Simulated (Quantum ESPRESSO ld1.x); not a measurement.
Species: the protactinium ion Pa72+. Configuration: [Ar] 3d1 (the NIST ground configuration). Calculated with ld1.x of Quantum ESPRESSO 7.5: scalar-relativistic Kohn-Sham, PBE, spin-unpolarised, spherical densities, point nucleus.

Unscreened Slater integrals over Kohn-Sham orbitals (hartree).

integral     value
F0(3d,3d)   7.0366
F2(3d,3d)   3.6494
F4(3d,3d)   2.3640
F0(3d,3p)   6.5323
F2(3d,3p)   3.1284
G1(3d,3p)   3.3001
G3(3d,3p)   2.2239
F0(3d,3s)   6.5727
G2(3d,3s)   2.6833
F0(3d,2p)   8.8771
F2(3d,2p)   2.7273
G1(3d,2p)   2.5948
G3(3d,2p)   1.4947
F0(3d,2s)   8.8256
G2(3d,2s)   2.1782
F0(3p,3p)   6.2505
F2(3p,3p)   3.1082
F0(3p,3s)   6.2700
G1(3p,3s)   4.0790
F0(3p,2p)   8.2889
F2(3p,2p)   2.1406
G0(3p,2p)  0.86828
G2(3p,2p)  0.95980
F0(3p,2s)   8.1296
G1(3p,2s)  0.69075
F0(3s,3s)   6.3049
F0(3s,2p)   8.2265
G1(3s,2p)  0.87488
F0(3s,2s)   8.1326
G0(3s,2s)  0.71342
F0(2p,2p)   17.001
F2(2p,2p)   7.9906
F0(2p,2s)   16.171
G1(2p,2s)   9.4154
F0(2s,2s)   15.684

Derived for the open shells (J is the average intra-shell exchange parameter used in DFT+U). 3d: Racah B = F2/49 - 5 F4/441 = 0.04767 hartree, C = 35 F4/441 = 0.1876 hartree, C/B = 3.94, F4/F2 = 0.648, J = (F2 + F4)/14 = 0.4295 hartree.

Timing: the run behind this took 0.56 s on one thread (processor not recorded).
